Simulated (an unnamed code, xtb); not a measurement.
**Two structures of CH2F2Si2**

Structure X is `F[Si]/C=[SiH]/F`, a singlet and structure Y is a singlet given by its coordinates. Both are isolated molecules in the gas phase, relaxed with r2SCAN-D4/def2-SVP; the shapes shown needn't be the lowest conformers.

X (Å):

```yaml
atoms:
  - { symbol: C, position_ang: [-0.5013, -1.6278, -1.4453] }
  - { symbol: F, position_ang: [-1.0918, -0.4825, 0.9010] }
  - { symbol: F, position_ang: [-1.7019, -0.0494, -3.6368] }
  - { symbol: Si, position_ang: [-0.2458, -1.8180, 0.3746] }
  - { symbol: Si, position_ang: [-1.4118, -0.3190, -2.0685] }
  - { symbol: H, position_ang: [-0.0599, -2.3681, -2.1258] }
  - { symbol: H, position_ang: [-2.0757, 0.7643, -1.3242] }
```

Y (Å):

```xyz
7

C    -0.2145    0.3216    0.6603
F     1.4795    0.6610   -1.3201
F    -1.0326   -0.8405   -1.5504
Si    1.3283   -0.4835   -0.1100
Si   -1.2741    0.6730   -0.8810
H     0.0012    1.2678    1.1927
H    -0.6903   -0.3803    1.3717
```

Close contacts (Å): C1–Si4 1.90, C1–Si5 1.90, F2–Si4 1.67, F3–Si5 1.67, C1–H6 1.11, C1–H7 1.11.

Q: Estimate which is lower in electronic energy at CCSD(T)/def2-SVP + ΔMP2/def2-TZVPP, and by roughly how much.

A: Too close to call at this level: CCSD(T)/def2-SVP + ΔMP2/def2-TZVPP gives E(Y) − E(X) = +0.83 kcal/mol.

How the difference moves with the method:

```
                             level            geometry  E(Y) − E(X) (kcal/mol)  departure from the last row (kcal/mol)  job, with rough time for the two
                r2SCAN-D4/def2-SVP  r2SCAN-D4/def2-SVP                     +1.88                                   +1.05                optimisation, 30 s
                       HF/def2-SVP  r2SCAN-D4/def2-SVP                     −1.90                                   −2.73           part of the CCSD(T) run
                      MP2/def2-SVP  r2SCAN-D4/def2-SVP                     +0.64                                   −0.19           part of the CCSD(T) run
                  CCSD(T)/def2-SVP  r2SCAN-D4/def2-SVP                     −2.90                                   −3.73                      single point
CCSD(T)/def2-SVP + ΔMP2/def2-TZVPP  r2SCAN-D4/def2-SVP                     +0.83                                                        single point, 14 s
```

The largest departure from CCSD(T)/def2-SVP + ΔMP2/def2-TZVPP is that of CCSD(T)/def2-SVP, 3.73 kcal/mol. Levels run at GFN2-xTB geometries aren't shown. The last row adds to CCSD(T) the change of the MP2 difference between the two basis sets, here +3.73 kcal/mol, a large step that makes the value less sure.

With harmonic frequencies from r2SCAN-D4/def2-SVP (ideal gas, rigid rotor, one conformer each, 298.15 K, 1 atm): on the last row, ΔE + ΔZPE = +1.46 kcal/mol. A mode under 50 cm⁻¹ makes harmonic enthalpies and free energies unreliable, so none is given.

The correlated steps freeze 13 core orbitals. Run with the unnamed code; the last row on 1 thread of AMD EPYC 9R45 96-Core Processor (Zen 5) on a shared host.

Timing: 14 timed runs behind this (inputs of 7 atoms), on one thread of AMD EPYC 9R45 (Zen 5). The machines were shared, and the unnamed code was a development build.
